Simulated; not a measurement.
Born–Oppenheimer molecular dynamics of Cl2FH4HfNS (10 atoms, charge 0, multiplicity 1). It starts at the highest image of a converged band. Of that band: A structure lower than the first end lies on the path between it and the top, so the climb from that side starts below the end, which may itself be a saddle point or a shallow side well. A vibrational analysis at the climbing image gives one clearly imaginary mode, 365i cm⁻¹: a first-order saddle point.

The calculation used RKS B3LYP-D4/def2-SVP.

```json
{
  "ensemble": "NVE (velocity Verlet)",
  "time step": "0.5 fs",
  "steps asked": "200",
  "starting velocities drawn for": "300 K",
  "seed": "6367"
}
```

First frame:

```xyz
10
Properties=species:S:1:pos:R:3
Hf -0.385 -0.148 -0.455
F -0.240 -1.370 1.388
N 1.549 0.306 -0.169
H 2.193 -0.238 0.405
H 2.065 1.029 -0.669
Cl -0.952 1.573 -1.968
Cl -0.836 -2.126 -1.686
S -1.944 0.716 1.520
H -3.040 0.061 1.060
H -1.003 -0.675 1.817
```

(1) How far do the bonds stretch over the last three quarters of this one trajectory? (Pairs bonded in most of those frames.)

## Answers

(1) 
| bond | mean (Å) | spread (Å) | shortest | longest |
| --- | --- | --- | --- | --- |
| Hf1–F2 | 2.030 | 0.127 | 1.84 | 2.19 |
| Hf1–N3 | 2.014 | 0.028 | 1.96 | 2.06 |
| Hf1–Cl6 | 2.439 | 0.072 | 2.29 | 2.52 |
| Hf1–Cl7 | 2.363 | 0.033 | 2.32 | 2.42 |
| Hf1–S8 | 2.835 | 0.133 | 2.66 | 3.11 |
| N3–H4 | 1.021 | 0.008 | 1.00 | 1.04 |
| N3–H5 | 1.022 | 0.016 | 1.00 | 1.05 |
| S8–H9 | 1.359 | 0.023 | 1.33 | 1.39 |
| S8–H10 | 1.427 | 0.101 | 1.31 | 1.62 |

Pairs bonded in part of these frames only: Hf1–H10 36 %.

Mean temperature of the second half: 552 K. The conserved energy stayed within 0.068 meV per atom of its start (net change 0.028 meV per atom), so the integration is sound. The kinetic energy rose, since the run started high on the potential surface and went downhill. A run of 0.1 ps of so small a system gives no equilibrium averages. The orbitals stay closed-shell, which can raise the energy where a bond breaks towards radicals; this wasn't checked here.

The run took 12 min on 4 threads of Arm Neoverse V2 (shared host), peak memory 0.38 GiB.
